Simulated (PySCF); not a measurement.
Species: `CC(C)O[SiH2]O`. The columns A, B, C and D hold Mulliken, IAO, Hirshfeld and ESP-fitted charges (e) of one PBE0/pcSseg-1 density (PySCF), in a shuffled order. Coordinates in Å (GFN2-xTB); the density's dipole moment is (-1.94, -0.51, 0.01) D.

| atom | x | y | z | A | B | C | D |
| --- | --- | --- | --- | --- | --- | --- | --- |
| C1 | -1.464 | -1.313 | -0.227 | -0.125 | -0.221 | -0.425 | -0.581 |
| C2 | -0.666 | -0.109 | 0.266 | +0.059 | -0.037 | +0.115 | +0.630 |
| C3 | -1.249 | 1.200 | -0.259 | -0.126 | -0.230 | -0.432 | -0.556 |
| O4 | 0.659 | -0.253 | -0.171 | -0.223 | -0.636 | -0.662 | -0.572 |
| Si5 | 2.019 | 0.316 | 0.504 | +0.446 | +0.973 | +1.235 | +0.900 |
| O6 | 3.199 | -0.152 | -0.501 | -0.316 | -0.553 | -0.801 | -0.717 |
| H7 | -1.459 | -1.338 | -1.314 | +0.041 | +0.111 | +0.144 | +0.156 |
| H8 | -2.490 | -1.253 | 0.124 | +0.044 | +0.107 | +0.141 | +0.140 |
| H9 | -1.016 | -2.231 | 0.145 | +0.041 | +0.119 | +0.147 | +0.141 |
| H10 | -0.682 | -0.091 | 1.365 | +0.034 | +0.098 | +0.112 | -0.046 |
| H11 | -0.668 | 2.039 | 0.114 | +0.040 | +0.117 | +0.142 | +0.121 |
| H12 | -1.211 | 1.207 | -1.346 | +0.042 | +0.114 | +0.145 | +0.154 |
| H13 | -2.281 | 1.309 | 0.063 | +0.045 | +0.111 | +0.142 | +0.137 |
| H14 | 2.077 | 1.774 | 0.557 | -0.088 | -0.158 | -0.184 | -0.158 |
| H15 | 2.209 | -0.280 | 1.829 | -0.093 | -0.163 | -0.191 | -0.184 |
| H16 | 3.016 | -0.816 | -1.160 | +0.179 | +0.247 | +0.370 | +0.436 |

Question: Which column most likely holds the ESP-fitted charges?

Answer: D. Σ q r misses the density's dipole by 0.05 D (D), 0.96 D (A), 1.69 D (B), 1.84 D (C). Charges fitted to the outside potential are the only set here that is tied to the molecule's multipoles.

Question: And the Hirshfeld charges?

Answer: A. The mean sizes are 0.121 e (A), 0.250 e (B), 0.337 e (C), 0.352 e (D), and Hirshfeld charges are commonly the smallest of these schemes.

As computed, A = Hirshfeld, B = Mulliken, C = IAO, D = ESP-fitted. Hydrogens on carbon: Hirshfeld +0.03 to +0.04, Mulliken +0.10 to +0.12, IAO +0.11 to +0.15, ESP-fitted -0.05 to +0.16 e.

The ESP scheme is a least-squares fit of atom-centred charges to the potential on four shells outside the van der Waals surface, with the total charge fixed. The Mulliken scheme gives each basis function's population to the atom it is centred on and halves the overlap population of two atoms between them.

Geometry: GFN2-xTB, one conformer, isolated molecule.

Shape of the structure used: `[CH3:1][CH:2]([CH3:3])[O:4][SiH2:5][OH:6]`: C1–C2–O4–Si5 -152°, C2–O4–Si5–O6 -178°, H–O6–Si5–O4 -15°.

The PBE0/pcSseg-1 NMR shielding run behind this (16 atoms in its input) needed 35 s of wall time on one thread of Arm Neoverse N1, with a peak memory of 0.83 GiB. The host was shared with other jobs.
